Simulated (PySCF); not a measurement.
Radial density of Bk²⁺ (berkelium, charge +2)

M06-2X, [Rn] 5f8 7s1, 7s spin antiparallel (an excited configuration). All numbers are calculated (PySCF 2.14, scalar relativity by spin-free X2C-1e, in cc-pVDZ-X2C (9s8p6d4f1g, 100 functions)).

| r (bohr) | 4πr²ρ (e/bohr) | 4πr²(ρα − ρβ) |
| --- | --- | --- |
| 0.0110 | 135.6 | 0.0014 |
| 0.0185 | 128.0 | 0.0038 |
| 0.0312 | 183.3 | -0.0004 |
| 0.0525 | 171.3 | 0.0053 |
| 0.0883 | 170.6 | 0.1590 |
| 0.148 | 149.4 | 1.0058 |
| 0.250 | 136.5 | 1.3973 |
| 0.420 | 66.84 | 0.0585 |
| 0.706 | 42.73 | 4.9241 |
| 1.19 | 17.70 | 4.7529 |
| 2.00 | 4.700 | 0.7430 |
| 3.36 | 0.5416 | -0.3507 |
| 5.65 | 0.05991 | -0.0592 |
| 9.51 | 0.0005711 | -0.0006 |

Densities and radii are taken from the X2C orbitals without a picture-change correction, which distorts them close to the nucleus.

Spin-orbit coupling, absent here, splits the open shell strongly. With the s spin flipped the determinant is a mixture of two multiplicities, not a spectroscopic state.
